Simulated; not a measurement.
Abstraction of H: SiH4 + C2H7GaN → SiH3 + C2H8GaN

Species: SiH4 (silane) `[SiH4]`, singlet; C2H7GaN `C[N](C)[GaH]`, doublet; SiH3 (silyl radical) `[SiH3]`, doublet; C2H8GaN `C[N](C)[GaH2]`, singlet. A radical takes H: the energy is the difference in strength between the Si–H bond broken and the Ga–H bond made.

Shapes, held fixed at every level: PBE0-D4/def2-TZVP. Flexible molecules stand in one conformer, not always the lowest. Programs: an electronic-structure code. Electronic energies: no zero-point or thermal term.

```
               level                    kind  ΔE (kJ/mol)  less CCSD(T)/def2-TZVPP
      MP2/def2-TZVPP     perturbation theory        +37.4                     +0.3
       HF/def2-TZVPP            Hartree–Fock        +43.4                     +6.3
   PBE-D4/def2-TZVPP                     GGA        +38.2                     +1.1
r2SCAN-D4/def2-TZVPP                meta-GGA        +36.4                     -0.7
  wB97M-V/def2-TZVPP  range-separated hybrid        +45.3                     +8.2
   B2PLYP/def2-TZVPP           double hybrid        +42.2                     +5.1
     CCSD/def2-TZVPP   coupled cluster or CI        +36.7                     -0.4
  CCSD(T)/def2-TZVPP   coupled cluster or CI        +37.1                      0.0
```

The highest level, CCSD(T)/def2-TZVPP, gives ΔE = +37.1 kJ/mol; the levels span +36.4 to +45.3. The column of differences is taken from that level and isn't an error. No measured value is set beside it here. Open shells run unrestricted. Relativity is left out for Ga. Outer-core shells of Ga are correlated in most correlated rows, in sets that cover them unevenly.

Time and hardware: 23 timed runs behind this (inputs of 4 to 12 atoms) took 0.6 s to 3.2 min of wall time each (median 5.5 s), on 2 to 4 threads of AMD EPYC 7R13 or Arm Neoverse V1 (where recorded), plus one NVIDIA H100 GPU for one of the runs. Some hosts and some GPUs were shared, and the program was a development build.
